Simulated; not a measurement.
Geometry optimisation, DFT LDA, scalar-relativistic, plane waves, PAW.

Input file:

```yaml
crystal:
  lattice:
    - [0.0, 5.43, 5.43]
    - [5.43, 0.0, 5.43]
    - [5.43, 5.43, 0.0]
  atoms:
    - { symbol: Si, position: [0.0, 0.0, 0.0] }
    - { symbol: Si, position: [0.125, 0.125, 0.125] }
    - { symbol: Si, position: [0.0, 0.0, 0.5] }
    - { symbol: Si, position: [0.125, 0.125, 0.625] }
    - { symbol: Si, position: [0.0, 0.5, 0.0] }
    - { symbol: Si, position: [0.125, 0.625, 0.125] }
    - { symbol: Si, position: [0.0, 0.5, 0.5] }
    - { symbol: Si, position: [0.125, 0.625, 0.625] }
    - { symbol: Si, position: [0.5, 0.0, 0.0] }
    - { symbol: Si, position: [0.625, 0.125, 0.125] }
    - { symbol: Si, position: [0.5, 0.0, 0.5] }
    - { symbol: Si, position: [0.625, 0.125, 0.625] }
    - { symbol: Si, position: [0.5, 0.5, 0.0] }
    - { symbol: Si, position: [0.625, 0.625, 0.125] }
    - { symbol: Si, position: [0.5, 0.5, 0.5] }
    - { symbol: Si, position: [0.625, 0.625, 0.625] }
    - { symbol: Si, position: [0.2443497, 0.2624997, 0.7593928] }
basis:
  ecutwfc: 420.0
kpoints:
  mp_grid: { grid: [2, 2, 2] }
hamiltonian:
  xc: lda
  pseudopotentials: { kind: paw, paw: { folder: soft_1 } }
scf:
  occupations: { method: fermi_dirac, width: 0.02 }
  lower_state_search: "off"
relax:
  f_tol: 0.03
  max_steps: 60
  adjacent_minimum: "off"
```

Launched with:

```bash
$ dft run input.yaml --threads 1 --pin off --max-ram 3072MiB --backend cpu --events-out ev --progress --plain --runs-dir out
```

Where does it end, and by what steps?

The run converged. Limits of this set-up: coarse k mesh, PAW files made for another functional, a small cell, in which the defect meets its images. After 3 steps the energy has fallen by 0.172 eV; Si17 moved furthest, 0.12 Å.

| step | energy less start (eV) | largest force component (eV/Å) | accepted |
| --- | --- | --- | --- |
| 0 | 0.0000 | 1.056 | yes |
| 1 | -0.1393 | 0.498 | yes |
| 2 | -0.1690 | 0.046 | yes |
| 3 | -0.1725 | 0.003 | yes |

```xyz
17
Lattice="0.0000 5.4300 5.4300 5.4300 0.0000 5.4300 5.4300 5.4300 0.0000" Properties=species:S:1:pos:R:3
Si 0.007 0.000 -0.030
Si 1.386 1.379 1.340
Si 2.719 2.716 0.001
Si 4.057 4.051 1.337
Si 2.757 0.001 2.717
Si 4.076 1.364 4.080
Si 5.437 2.684 2.717
Si 6.815 4.054 4.094
Si 0.008 2.749 2.718
Si 1.371 4.068 4.081
Si 2.689 5.431 2.717
Si 4.057 6.810 4.097
Si 2.724 2.716 5.433
Si 4.076 4.068 6.785
Si 5.437 5.432 5.465
Si 6.800 6.794 6.784
Si 5.434 5.431 2.716
```

Run time: 14 s on 1 thread of Arm Neoverse V2, on a shared host, peak memory 0.45 GiB.
